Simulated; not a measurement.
Values are calculated unless marked as measured or tabulated.
Mn13+, 12 electrons, occupied as [He] 2s2 2p5 3s2 3p1 (not the ground configuration).

Level of theory: scalar-relativistic Kohn-Sham, PBE, spin-polarised, spherical densities, finite nucleus; open shells are filled with parallel spins first; Fermi nuclear charge, rms radius 3.7057 fm (a radial shooting solver on a logarithmic mesh with Libxc functionals).

Energy parts (eV):
part                      energy
total                 -28857.084
kinetic                29213.150
electron-nucleus      -63633.387
Hartree                 6624.681
exchange-correlation   -1061.528

Orbitals (lengths in bohr, moments of r in powers of bohr; <r^-3> diverges for s and p1/2; r(90%) holds 90 % of the orbital's charge):
orbital  occ.  eigenvalue (eV)  r(90%)  <r^-3>     <r^2>
1s up       1        -6896.077   0.109       -  0.004980
1s down     1        -6891.441   0.109       -  0.004974
2s up       1        -1161.303   0.421       -   0.08742
2s down     1        -1154.173   0.421       -   0.08770
2p up       3        -1056.706   0.389   444.8   0.06977
2p down     2        -1048.104   0.391   442.6   0.07016
3s up       1        -403.2106    1.02       -    0.5638
3s down     1        -398.2446    1.03       -    0.5686
3p up       1        -370.7660    1.03   91.01    0.5575
3p down     0        -365.7301    1.04   90.56    0.5632

The highest occupied level is 3p up at -370.77 eV. Spin moment in Bohr magnetons: 2. Summed over all electrons, <r^2> = 2.225 bohr^2, which gives a Langevin (diamagnetic) susceptibility term of -1.76 x 10^-6 cm^3/mol. The electron density at the nucleus is 1.342e+04 e/bohr^3 (large components only). The spin density at the nucleus is -1.143 e/bohr^3 (1s -5.667, 2s 3.550, 3s 0.974).

The calculation behind this took 0.16 s of wall time on one thread (processor not recorded).
